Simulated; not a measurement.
Reactions of CH10AlBSi2 (`C[SiH2][B]([AlH2])[SiH3]`).

Calculated with an electronic-structure code (gas phase, PBE0-D4/def2-TZVP geometries, no zero-point term in ΔE). CBS: MP2 limit from def2 TZ/QZ plus the TZ coupled-cluster correction, frozen cores. This one scheme is used for every species. Double bonds are as drawn, so ΔE can hold a change between cis and trans. One conformer a species, not always the lowest.

(1) Order these by ΔE at CCSD(T)/CBS, lowest first. (Best estimate.)
A. `C[SiH2][B]([AlH2])[SiH3]` + `N=C1O[SiH]1O` → `CO[SiH]1OC1=N` + `[AlH2][B]([SiH3])[SiH3]`
B. `C[SiH2][B]([AlH2])[SiH3]` + `CC(C)N` → `CC(C)[NH][AlH2]` + `C[SiH2]B[SiH3]`
C. `C[SiH2][B]([AlH2])[SiH3]` + `C=N` → `C=[N][AlH2]` + `C[SiH2]B[SiH3]`
D. `C[SiH2][B]([AlH2])[SiH3]` + `C/C=C/N` → `N/C=C/[CH2][AlH2]` + `C[SiH2]B[SiH3]`
E. `C[SiH2][B]([AlH2])[SiH3]` + `O[SiH3]` → `[AlH2][O][SiH3]` + `C[SiH2]B[SiH3]`
F. `C[SiH2][B]([AlH2])[SiH3]` + `N=C(N)O` → `N/C(O)=[N]\[AlH2]` + `C[SiH2]B[SiH3]`

Largest T1 diagnostic: 0.016, for `N=C1O[SiH]1O`.

Results:

(1) E (-39.1 kcal/mol), F (-26.1 kcal/mol), B (-23.4 kcal/mol), C (-18.7 kcal/mol), D (-2.5 kcal/mol), A (+22.0 kcal/mol).

Wall times of runs on species here (5 to 15 atoms): PBE0-D4/def2-TZVP relaxation (15 runs), 3.8 s to 2.1 min each; PBE0-D4/def2-TZVP vibrational analysis (10 runs), 11 s to 4.3 min each. They ran on 2 to 4 threads of various Arm Neoverse and Intel Xeon processors (where recorded). Some hosts were shared, and the program was a development build.
